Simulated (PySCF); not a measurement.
Gas-phase reaction: F₂ + 2 C₂H₂ (acetylene) + 2 C₂F₅ → 4 C₂HF₃

Energies from PySCF, thermal terms from the rigid-rotor harmonic-oscillator model, ideal gas at 1 bar. † marks an energy on the PBE0/def2-TZVP geometry and frequencies; other levels use their own. 6-31G* has spherical d functions here. Open shells (unrestricted): C₂F₅ (multiplicity 2); the rest are closed-shell singlets. B3LYP is the form with VWN-RPA correlation. C₂F₅: computed as isolated molecules; such fragments, hydroxides, amides, oligomers or adducts are transient or little studied in the gas. The harmonic model lacks anharmonicity and excited electronic states, which grow with temperature; levels with a mode under 35 cm⁻¹ are left out. Internal rotation in C₂F₅ is treated as a harmonic vibration of one conformer, which makes the entropy rough.

ΔH° and ΔS° at 298 K: B3LYP/6-31G* -679 kJ, -122 J/K; B3LYP/def2-TZVP† -683 kJ, -117 J/K; BLYP/def2-TZVP† -670 kJ, -117 J/K.

### Question
With the heat capacities included, give log10 K (1 bar) at 800, 1000, 1400, 2000, 2500 K from B3LYP/6-31G*, B3LYP/def2-TZVP†, BLYP/def2-TZVP†.

### Answer
```csv
T (K),B3LYP/6-31G*,B3LYP/def2-TZVP†,BLYP/def2-TZVP†
800,37.5,38.0,37.2
1000,28.4,29.0,28.3
1400,18.1,18.6,18.1
2000,10.3,10.8,10.5
2500,6.7,7.2,6.9
```
